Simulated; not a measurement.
Problem. The seaborgium ion Sg11+ is in [Hg] 5f14 6p1. All-electron calculation, non-relativistic Kohn-Sham, PBE, spin-polarised, spherical densities, point nucleus. Program: a radial shooting solver on a logarithmic mesh with Libxc functionals. Open shells are filled with parallel spins first. One electron is removed from 5d, 6p, 6s, 5f in turn, with full relaxation. Which removal costs least, and what does each cost?

Solution. 6p 191.35 eV; 6s 214.58 eV; 5f 217.82 eV; 5d 375.69 eV. The 6p electron leaves first.

Time and hardware: 5 timed runs behind this needed 0.26 to 0.28 s of wall time each (median 0.28 s), on one thread (processor not recorded).
